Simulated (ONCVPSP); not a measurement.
Rn (Z = 86): excitation energies, all-electron against ONCV

Rn (Z = 86), optimised norm-conserving Vanderbilt (ONCV), made with ONCVPSP 4.0.1 (PBE, scalar-relativistic). Core [Xe] 4f14 5d10, reference 6s2 6p6. Waves: 6s: rc 1.75 bohr, ncon 3, nbas 7, qcut 3 1/bohr, 2 projectors, debl 1 Ha; 6p: rc 1.75 bohr, ncon 4, nbas 7, qcut 3.9 1/bohr, local. Local part: the p channel. Core correction: Teter function, fcfact 1.75, rcfact 1.6.

Energies are relative to the spin-unpolarised reference configuration 6s2 6p6; without spin polarisation the order of configurations can differ from experiment.

| valence configuration | charge | ΔE all-electron (eV) | error AE − PS (meV) |
| --- | --- | --- | --- |
| 6s2 6p5 | +1 | 11.750 | -19 |
| 6s2 6p4 | +2 | 32.133 | -88 |
| 6s2 6p3 | +3 | 61.839 | -247 |
| 6s2 6p5.5 | +0.5 | 4.846 | -5.0 |

Levels in the configuration 6s2 6p5.5:

```csv
level,all-electron (eV),pseudo (eV)
6s,-26.208,-26.212
6p,-11.719,-11.731
```

Run time: the ONCVPSP run behind this took 3.2 s (wall time) on one thread (processor not recorded).
